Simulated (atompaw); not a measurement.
**What the settings do to the PAW (atompaw) potential of actinium**

Base potential:

atompaw 4.2.0.5 input, output lines left out:

```
Ac 89
GGA-PBESOL scalarrelativistic loggrid 2001 logderivrange -5 5 251
7 7 6 4 0 0
7 1 0
6 2 1
0 0 0
c
c
c
c
c
v
v
c
c
c
c
v
v
c
c
c
v
c
3
3.00 2.60 2.00 1.90
n
n
y
1.3
n
y
-0.1
n
custom polynom2 7 10 vanderbiltortho sinc
4 0 ultrasoft
2.05
3.00
3.00
3.00
3.00
3.00
3.00
```

Cutoffs, loose and tight: the cutoffs (Ry, on a coarse ladder) from which the occupation-weighted sum of valence levels, in a spherical-Bessel basis at the reference potential, stays within 10 and 1 mRy of its value at 400 Ry. They see the waves, projectors and local potential, not the compensation charge or the core. A dash means not determined.

A true bound ghost makes a file unfit for plane-wave use even where its test errors are small: the radial tests pick states by their node count and pass the ghost by.

```tsv
change	outcome	cutoff, loose	cutoff, tight	bound ghosts
base	generated	18 Ry	40 Ry	s
added wave 5f channel at 2.35 Ry: rc 3.00 bohr	generated	18 Ry	40 Ry	s
core correction smooth core density matched at 2.46 bohr	generated	18 Ry	40 Ry	s
augmentation sinc compensation charge, radius 2.60 bohr; PAW radius 3.00 bohr; waves and projectors: custom polynom vanderbiltortho	generated	12 Ry	18 Ry	none
augmentation besselshape compensation charge, radius 2.60 bohr; PAW radius 3.00 bohr; waves and projectors: custom polynom2 7 10 vanderbiltortho	generated	18 Ry	40 Ry	s
augmentation sinc compensation charge, radius 2.60 bohr; PAW radius 3.00 bohr; waves and projectors: custom rrkj vanderbiltortho	failed: atompaw: The overlap operator has at least one negative eigenvalue!	–	–	–
wave 6d channel at 1.3 Ry: rc 3.00 bohr becomes 6d channel at 0.49 Ry: rc 3.00 bohr	generated	18 Ry	40 Ry	s
local potential ultrasoft scheme with l = 4 at 0 Ry, radius 2.90 bohr	generated	18 Ry	40 Ry	none
augmentation sinc compensation charge, radius 2.20 bohr; PAW radius 3.00 bohr; waves and projectors: custom polynom2 7 10 vanderbiltortho	generated	18 Ry	40 Ry	s
functional LDA (PW92)	generated	18 Ry	40 Ry	s
local potential bessel scheme, radius 2.00 bohr	generated	18 Ry	40 Ry	none
```

Timing: 11 timed runs behind this (1 unconverged or failed) lasted 9.9 to 34 s of wall time each (median 32 s), on one thread (processor not recorded).
